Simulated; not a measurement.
An input meant for In(H2O)F3 (InOF3H2) (charge 0, singlet; atoms displaced at random, 0.08 Å in each coordinate).

```yaml
crystal:
  periodic: [false, false, false]
  atoms:
    - {symbol: In, position_ang: [0.193597, -0.078261, -1.004394]}
    - {symbol: O, position_ang: [0.157252, 0.003393, 1.238280]}
    - {symbol: H, position_ang: [-0.340264, -0.706751, 1.367310]}
    - {symbol: H, position_ang: [-0.246632, 0.873303, 1.450577]}
    - {symbol: F, position_ang: [1.843018, -0.320147, -1.687005]}
    - {symbol: F, position_ang: [-0.606708, 1.712660, -0.949715]}
    - {symbol: F, position_ang: [-0.932647, -1.524178, -0.645466]}
basis:
  gaussian: {orbitals: def2-mTZVPP}
hamiltonian: {xc: {name: CAM-B3LYP}}
outputs: {forces: true}
```

```sh
$ dft run in.yaml --threads 4 --pin off --events-out ev --progress --plain --max-ram 3916MiB
```

Output, abridged:

```
Error: YAML parse error: error: line 14 column 1: unknown field `outputs`, expected one of crystal, accuracy, basis, kpoints, hamiltonian, magnetization, projection, total_charge, correlation, batch, efield, external_charges, scf, relax, neb, saddle, md, ramp, phonons, dielectric, real_time, elastic, magnetic_configurations, gw, evaluate, workflow, output, checkpoint, execution
12 |   gaussian: {orbitals: def2-mTZVPP}
13 | hamiltonian: {xc: {name: CAM-B3LYP}}
14 | outputs: {forces: true}
```

What is wrong with this run?

The input holds a key that doesn't belong there. The input was rejected before any iteration.

Time and hardware: the calculation behind this (7 atoms in its input) lasted 0.05 s of wall time on 4 threads of Arm Neoverse V2. The host was shared, so the time is rough. The program was a development build.
